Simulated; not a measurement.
Isolated molecules relaxed with PBE0-D4/def2-TZVP; ΔE leaves out vibrations. CCSD(T)/CBS adds triple-zeta CCSD(T) − MP2 to the extrapolated MP2 energy (def2 sets, frozen cores). DFT in def2-TZVPP. Each species was taken in one conformer, which may not be the lowest. Close contacts that the SMILES don't draw, and that count in the energies: S···Al 2.50 Å in `C[Si](O)([AlH2])S`; Al···S 2.63 Å in `C[SiH](S)[AlH][OH]`.

Consider the isomerisation: `C[Si](O)([AlH2])S` → `C[SiH](S)[AlH][OH]`.

| level | ΔE (kJ/mol) | difference from CCSD(T)/CBS |
| --- | --- | --- |
| PBE-D4 | -24.6 | 5.5 |
| PBE0-D4 | -25.6 | 4.5 |
| ωB97X-V | -26.9 | 3.2 |
| B2PLYP | -30.9 | -0.8 |
| PBE | -26.3 | 3.8 |
| r2SCAN | -26.8 | 3.3 |
| SCS-MP2/def2-TZVPP | -31.8 | -1.7 |
| HF/def2-QZVPP | -30.2 | -0.1 |
| MP2/CBS(def2) | -32.0 | -1.9 |
| CCSD/CBS(def2) | -31.0 | -0.9 |
| CCSD(T)/CBS | -30.1 | 0 |

Largest T1 diagnostic among the species: 0.012.

CCSD(T)/CBS has its own doubt, a few kJ/mol and more with outer-core shells, so smaller differences from it don't rank the levels.

Wall times of runs on species here (12 atoms): PBE-D4/def2-TZVPP single point (2 runs), 3.3 to 3.4 s each; CCSD(T)/def2-TZVPP single point (2 runs), 3.7 to 3.9 min each. They ran on 4 threads of Arm Neoverse V2 (where recorded). Some hosts were shared with other jobs. The program was a development build.
